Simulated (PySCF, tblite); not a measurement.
Isomers of C2H10N2OSi2. Level: GFN2-xTB in tblite, geometry and Hessian alike; calculated harmonic values, unscaled, isolated species. This tight-binding method is rough: wavenumbers can miss measured ones by several per cent, in bad cases by 10 to 20. Modes of hydrogen on silicon can be 10 to 20 % off. One conformer each.

Electronic energies: PBE0/pcSseg-1 single points on the GFN2-xTB geometries (PySCF, gas phase).

| SMILES | electronic energy, lowest = 0 (kJ/mol) |
| --- | --- |
| N[SiH2]C(=O)NC[SiH3] | 312.7 |
| C[Si@@H]1NC[Si@H](O)N1 | 16.5 |
| C[Si@](N)([SiH3])NC=O | 177.3 |
| C[C@H]1[SiH2]O[Si]1(N)N | 0.0 |
| CC(=O)N[SiH2][SiH2]N | 200.0 |
| C=C[Si](N)(N)O[SiH3] | 60.2 |

Problem. How do GFN2-xTB zero-point energies change the relative energies?

Solution. 
```json
{"SMILES": "C[C@H]1[SiH2]O[Si]1(N)N", "ZPE (kJ/mol)": "333.6", "of it from modes above 1550 cm⁻¹": "183.1", "electronic (kJ/mol)": "0.0", "with ZPE, lowest = 0 (kJ/mol)": "0.0", "lowest mode (cm⁻¹)": "68", "rings": "1"}
{"SMILES": "C[Si@@H]1NC[Si@H](O)N1", "ZPE (kJ/mol)": "333.1", "of it from modes above 1550 cm⁻¹": "179.6", "electronic (kJ/mol)": "16.5", "with ZPE, lowest = 0 (kJ/mol)": "16.0", "lowest mode (cm⁻¹)": "57", "rings": "1"}
{"SMILES": "C=C[Si](N)(N)O[SiH3]", "ZPE (kJ/mol)": "317.4", "of it from modes above 1550 cm⁻¹": "189.1", "electronic (kJ/mol)": "60.2", "with ZPE, lowest = 0 (kJ/mol)": "44.0", "lowest mode (cm⁻¹)": "21", "rings": "0"}
{"SMILES": "C[Si@](N)([SiH3])NC=O", "ZPE (kJ/mol)": "321.8", "of it from modes above 1550 cm⁻¹": "183.0", "electronic (kJ/mol)": "177.3", "with ZPE, lowest = 0 (kJ/mol)": "165.5", "lowest mode (cm⁻¹)": "37", "rings": "0"}
{"SMILES": "CC(=O)N[SiH2][SiH2]N", "ZPE (kJ/mol)": "317.3", "of it from modes above 1550 cm⁻¹": "178.5", "electronic (kJ/mol)": "200.0", "with ZPE, lowest = 0 (kJ/mol)": "183.6", "lowest mode (cm⁻¹)": "39", "rings": "0"}
{"SMILES": "N[SiH2]C(=O)NC[SiH3]", "ZPE (kJ/mol)": "312.6", "of it from modes above 1550 cm⁻¹": "173.2", "electronic (kJ/mol)": "312.7", "with ZPE, lowest = 0 (kJ/mol)": "291.7", "lowest mode (cm⁻¹)": "30", "rings": "0"}
```

The zero-point energies span 21.0 kJ/mol, from `N[SiH2]C(=O)NC[SiH3]` to `C[C@H]1[SiH2]O[Si]1(N)N`. The order is unchanged.

Problem. And how do the electronic energies of GFN2-xTB itself compare?

Solution. `C[C@H]1[SiH2]O[Si]1(N)N` 42.0; `C[Si@@H]1NC[Si@H](O)N1` 0.0; `C=C[Si](N)(N)O[SiH3]` 35.2; `C[Si@](N)([SiH3])NC=O` 193.3; `CC(=O)N[SiH2][SiH2]N` 139.0; `N[SiH2]C(=O)NC[SiH3]` 218.3 kJ/mol, lowest = 0. Against the energies above, taken from the same isomer `C[C@H]1[SiH2]O[Si]1(N)N`, the largest difference is 136.4 kJ/mol.

Problem. What do entropy and thermal enthalpy add at 298.15 K and 1 bar (rigid rotor, harmonic oscillator, one conformer each)?

Solution. 
```tsv
SMILES	point group	symmetry number	S (J/(mol K))	H − H(0) (kJ/mol)	ZPE + H − H(0) − TS (kJ/mol)
C[C@H]1[SiH2]O[Si]1(N)N	C1	1	413.8	30.90	241.1
C[Si@@H]1NC[Si@H](O)N1	C1	1	411.4	29.80	240.2
C[Si@](N)([SiH3])NC=O	C1	1	433.5	32.61	225.2
CC(=O)N[SiH2][SiH2]N	C1	1	436.7	32.01	219.1
N[SiH2]C(=O)NC[SiH3]	C1	1	423.5	30.59	216.9
```

Not tabulated: `C=C[Si](N)(N)O[SiH3]` (lowest mode only 21 cm⁻¹).

Wall time of the runs with 17 atoms in the input: PBE0/pcSseg-1 NMR shielding in PySCF (6 runs), 31 to 86 s each. They ran on one thread of various Arm Neoverse and Intel Xeon processors. Each time covers all that its run computed. The hosts were shared with other jobs, which can slow a run.
